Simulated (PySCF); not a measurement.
Compound: C8H11GaO.
Cartesian coordinates in Å at the PBE0-D3(BJ)/def2-SVP level; atoms count from 1:
```xyz
21
C8H11GaO angstrom
C      4.0395    0.0974    0.2536
C      3.6944    1.3434   -0.1878
O      2.3664    1.4514   -0.3153
C      1.7963    0.2585    0.0470
Ga    -0.1270    0.0482   -0.0198
C     -1.2714   -1.4982    0.4571
C     -2.6151   -1.0689   -0.1524
C     -2.8261    0.4499   -0.0225
C     -1.6186    1.2280   -0.5667
C      2.8092   -0.6029    0.4055
H      5.0459   -0.2686    0.4447
H      4.2788    2.2245   -0.4440
H     -1.3444   -1.5611    1.5587
H     -0.9341   -2.4863    0.1102
H     -3.4658   -1.6079    0.2991
H     -2.6268   -1.3309   -1.2265
H     -2.9616    0.6917    1.0479
H     -3.7664    0.7445   -0.5197
H     -1.6449    1.2699   -1.6713
H     -1.5750    2.2695   -0.2157
H      2.6757   -1.6302    0.7409
```

NICS = −σ at a ghost point: NICS(0) at the centroid of the ring atoms, NICS(1) 1 Å to either side along the normal of their mean plane, zz for the tensor component along that normal. Level: GIAO PBE/pcSseg-1 (PySCF, non-relativistic, gas phase) on the PBE0-D3(BJ)/def2-SVP geometry, one conformer. Spin–orbit coupling is left out although an atom past zinc is present.

Ring bond lengths (Å): C1–C2 1.366, C2–O3 1.338, O3–C4 1.371, C4–C10 1.377, C10–C1 1.424; Ga5–C6 1.982, C6–C7 1.537, C7–C8 1.539, C8–C9 1.536, C9–Ga5 1.979.

What do the NICS probes read (ppm)?

| ring | type | NICS(0) | NICS(1), two faces | NICS(1)zz, two faces | rms pucker (Å) | centre to ring atoms, mean (Å) |
| --- | --- | --- | --- | --- | --- | --- |
| C1–C2–O3–C4–C10 | 5-membered ring with O; formal bonds all aromatic | -11.7 | -10.7 / -10.7 | -27.5 / -27.5 | 0.00 | 1.17 |
| Ga5–C6–C7–C8–C9 | 5-membered ring with Ga; formal bonds all single | -2.8 | -3.0 / -3.0 | -1.8 / -1.8 | 0.19 | 1.43 |

What can be read from them?

- C1–C2–O3–C4–C10: mean NICS(1)zz -27.5 ppm, shielded. The ring is flat and has no four-coordinate atom; by the NICS criterion it is aromatic.
- Ga5–C6–C7–C8–C9: mean NICS(1)zz -1.8 ppm, near zero. C6, C7, C8, C9 have four or more neighbours, and the NICS criterion for π rings isn't applied.

How equal are the bonds by HOMA? HOMA = 1 − mean of α(R − Ropt)² over the ring bonds, with Krygowski's 1993 parameters (CC: Ropt 1.388 Å, α 257.7 Å⁻²; CO: Ropt 1.265 Å, α 157.38 Å⁻²).

- C1–C2–O3–C4–C10: HOMA 0.38; the largest term is that of O3–C4, α(R − Ropt)² = 1.77.

At the first NICS(1) probe listed for ring Ga5–C6–C7–C8–C9, 1 Å off the ring, what do the in-plane components average?

The isotropic value is a third of the trace: (3 × -3.0 − (-1.8))/2 = -3.6 ppm.

List the ring angles.

- C1–C2–O3–C4–C10: C1 105.4°, C2 110.8°, O3 108.5°, C4 107.9°, C10 107.5°; sum 540.0° against 540° for a flat convex ring.
- Ga5–C6–C7–C8–C9: Ga5 95.5°, C6 101.0°, C7 111.2°, C8 111.2°, C9 101.1°; sum 520.1° against 540° for a flat convex ring.

What are the shieldings of the ring atoms and their hydrogens in the same run (means over atoms taken as equivalent)?

```
   atoms                        environment  σ isotropic (ppm)  principal values of the symmetric part, first atom (ppm)
      C1                 aromatic CH carbon               66.8                                        -17.6, 62.5, 155.5
      C2  aromatic CH next to a ring oxygen               31.2                                        -46.4, 38.3, 101.7
      O3                  furan-type oxygen               -1.9                                      -157.1, -84.3, 235.7
      C4        substituted aromatic carbon               11.9                                          -66.1, 7.6, 94.1
     Ga5              gallium bonded to 3 C              980.4                                     706.2, 1085.6, 1149.6
 C6 (×2)                    ring CH2 carbon              164.9                                       151.4, 161.1, 183.0
 C7 (×2)                    ring CH2 carbon              147.5                                       130.7, 149.8, 162.0
     C10                 aromatic CH carbon               50.0                                        -41.8, 48.1, 143.7
     H11                  aromatic hydrogen              24.64                                          22.8, 25.4, 25.7
     H12                  aromatic hydrogen              23.56                                          20.7, 24.4, 25.6
H13 (×4)                 methylene hydrogen              30.50                                          25.5, 28.7, 38.8
H15 (×4)                 methylene hydrogen              29.39                                          23.1, 27.5, 35.8
     H21                  aromatic hydrogen              24.07                                          21.4, 23.0, 27.8
```

How do the values depend on the level or the medium?

```csv
level,"NICS(0), C1–C2–O3–C4–C10","mean NICS(1)zz, C1–C2–O3–C4–C10","NICS(0), Ga5–C6–C7–C8–C9","mean NICS(1)zz, Ga5–C6–C7–C8–C9"
"PBE/pcSseg-1, gas",-11.7,-27.5,-2.8,-1.8
"PBE0/pcSseg-1, gas",-11.9,-27.8,-3.1,-1.6
```

The geometry is the same throughout.

On an Arm Neoverse N1 with one thread, shared host with 64 logical CPUs at a one-minute load of 49, this took 2.0 min of wall time and 1.2 GiB of memory at its peak. This is the whole shielding run at PBE/pcSseg-1, SCF included.
